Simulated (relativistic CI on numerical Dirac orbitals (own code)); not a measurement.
**Energy levels of Hs LXXXIX**

Calculated at this level of theory: Dirac-Coulomb-Breit CI, KLI orbitals optimised for each configuration, QED by a radiative potential, unscaled Slater integrals (own radial code, finite nucleus).

CI space (outside the closed core [Ne]): 3s²3p⁶3d², 3s²3p⁵3d³, 3s3p⁶3d³, 3s²3p⁶3d4s, 3s²3p⁶3d4p, 3s²3p⁶3d4d, 3s²3p⁵3d²4s, 3s²3p⁶3d4f, 3s²3p⁶4s², 3s²3p⁵3d²4p, 3s²3p⁶4s4p, 3s²3p⁵3d²4d, 3s²3p⁵3d²4f, 3s²3p⁶3d5s, 3s3p⁶3d²4s, 3s²3p⁶3d5p, 3s²3p⁶4p4d, 3s²3p⁶3d5d, 3s²3p⁶3d5f, 3s²3p⁶3d5g, 3s3p⁶3d²4p, 3p⁶3d⁴, 3p⁵3d⁵, 3p⁵3d⁴4s, 3s²3p⁶4s4d, 3s²3p⁵4s²4d, 3s²3p⁶4p², 3s²3p⁵4s4p², 3p⁶3d³4s, 3p⁵3d³4s², 3s²3p⁶4d², 3s²3p⁵4s4d². Double excitations out of closed p, d and f shells are left out; levels of such configurations are missing from the list, as are those of other unlisted configurations, and high levels can miss mixing partners. These lack a partner that the ground configuration has and come out too high: 3s²3p⁵3d²4p, 3s²3p⁵3d²4d, 3s²3p⁵3d²4f.

The lowest level is 3s²3p⁶3d² ³F2, with 69 % of that term; Hund's rules for 3s²3p⁶3d² give ³F with J = 2, in agreement.

```
No.  Configuration  Term  J  E (10³ cm⁻¹)    %  Next component (%)  Landé g  Lifetime (s)
  1      3s²3p⁶3d²    ³F  2           0.0   69               27 ¹D    0.761              
  2      3s²3p⁶3d²    ³P  0         343.3   63               37 ¹S               1.71e-02
  3      3s²3p⁶3d²    ³F  3        3482.0  100                        1.054      1.38e-09
  4      3s²3p⁶3d²    ³P  2        3620.2   50               26 ¹D    1.142      3.05e-09
  5      3s²3p⁶3d²    ¹G  4        3655.6   78               22 ³F    1.027      2.68e-06
  6      3s²3p⁵3d³   ³D°  2        3694.0   28              16 ³F°    1.048      2.86e-11
  7      3s²3p⁶3d²    ³P  1        3704.3  100                        1.474      2.16e-09
  8      3s²3p⁵3d³   ³P°  1        3798.1   25              23 ³D°    1.024      1.55e-11
  9      3s²3p⁵3d³   ³F°  3        3815.9   26              19 ³G°    1.035      5.71e-11
 10      3s²3p⁵3d³   ³P°  0        3825.7   53              39 ⁵D°               1.39e-04
 11      3s²3p⁵3d³   ⁵F°  3        7042.1   37              23 ³D°    1.227      3.37e-11
 12      3s²3p⁶3d²    ³F  4        7065.2   78               22 ¹G    1.166      1.08e-09
 13      3s²3p⁵3d³   ⁵G°  4        7108.8   33              24 ³F°    1.157      7.37e-11
 14      3s²3p⁵3d³   ³P°  2        7138.7   22              21 ⁵S°    1.336      4.61e-11
 15      3s²3p⁵3d³   ³H°  6        7176.2   41              27 ³I°    1.076      2.88e-02
 16      3s²3p⁶3d²    ¹D  2        7196.4   48               45 ³P    1.177      1.06e-09
 17      3s²3p⁵3d³   ³G°  5        7197.8   35              33 ³H°    1.107      3.46e-11
 18      3s²3p⁵3d³   ⁵D°  2        7198.3   38              22 ³F°    1.211      1.12e-11
 19      3s²3p⁵3d³   ⁵D°  1        7207.0   39              34 ³D°    0.981      1.37e-11
 20      3s²3p⁵3d³   ³H°  4        7229.1   26              25 ³F°    1.020      3.16e-11
 21      3s²3p⁵3d³   ³G°  3        7229.5   42              18 ³D°    1.036      3.49e-11
 22      3s²3p⁵3d³   ⁵D°  0        7237.6   42              39 ³P°               3.05e-11
 23      3s²3p⁵3d³   ³G°  4        7308.9   37              25 ³F°    1.070      8.84e-11
 24      3s²3p⁵3d³   ³D°  2        7346.9   34              24 ⁵D°    1.189      2.69e-11
 25      3s²3p⁵3d³   ³S°  1        7365.2   31              25 ³P°    1.615      9.49e-12
 26      3s²3p⁵3d³   ³G°  3        7374.8   27              25 ³F°    1.094      1.72e-11
 27      3s²3p⁵3d³   ¹H°  5        7400.3   33              30 ³G°    1.040      7.68e-11
 28      3s²3p⁶3d²    ¹S  0        7522.6   63               37 ³P               9.29e-10
 29      3s²3p⁵3d³   ³F°  4        7605.5   49              17 ⁵D°    1.184      6.87e-11
 30      3s²3p⁵3d³   ³P°  2        7664.4   26              23 ³D°    1.126      8.66e-13
 31      3s²3p⁵3d³   ³G°  3        7754.1   51              30 ¹F°    0.893      1.38e-13
 32      3s²3p⁵3d³   ³D°  1        7761.3   47              17 ¹P°    0.688      1.32e-13
 33      3s²3p⁵3d³   ³F°  2        7789.1   46              24 ¹D°    0.870      1.46e-13
 34      3s²3p⁵3d³   ³D°  3        7813.9   43              18 ¹F°    1.170      1.16e-12
 35      3s²3p⁵3d³   ³D°  1        8139.4   33              33 ¹P°    1.006      1.19e-13
 36      3s²3p⁵3d³   ⁵F°  4       10536.7   35              23 ⁵D°    1.229      8.27e-11
 37      3s²3p⁵3d³   ⁵G°  5       10583.6   51              18 ⁵F°    1.197      1.98e-11
 38      3s²3p⁵3d³   ⁵G°  6       10620.5   46              22 ³I°    1.156      1.36e-09
 39      3s²3p⁵3d³   ³D°  2       10640.2   31              30 ³F°    1.146      3.61e-11
 40      3s²3p⁵3d³   ³I°  7       10690.5  100                        1.114      3.80e-09
 41      3s²3p⁵3d³   ³G°  5       10734.2   37              30 ³H°    1.133      3.33e-11
 42      3s²3p⁵3d³   ³G°  3       10747.0   24              22 ¹F°    1.131      2.62e-12
 43      3s²3p⁵3d³   ³F°  4       10748.2   29              27 ⁵D°    1.191      7.76e-12
 44      3s²3p⁵3d³   ³P°  1       10763.5   60              21 ⁵D°    1.477      1.59e-11
 45      3s²3p⁵3d³   ³D°  2       10771.6   32              16 ⁵P°    1.372      1.94e-12
```

Energies count from the lowest computed level; ° marks odd parity; lifetimes are radiative, by E1, M1, E2, M2, E3 decay to levels of this space only.

The mean weight of the leading LS term, summed over parents, in these 45 levels is 45 %, and that of the leading jj configuration (from the same eigenvectors) 100 %, so jj coupling describes them better and the LS labels are nominal.

At this charge energies of transitions that change n are usually good to better than 1 %, and those within a shell (Δn = 0) to a few per cent.

LS names give the leading component of a level, which can be under half, so a name can repeat, a term be missing and a line seem to break the LS rules.

Run time: the run behind this took 2.4 s of wall time on one thread of Intel Xeon 6975P-C (Granite Rapids). The host was shared with other jobs, which can slow a run.
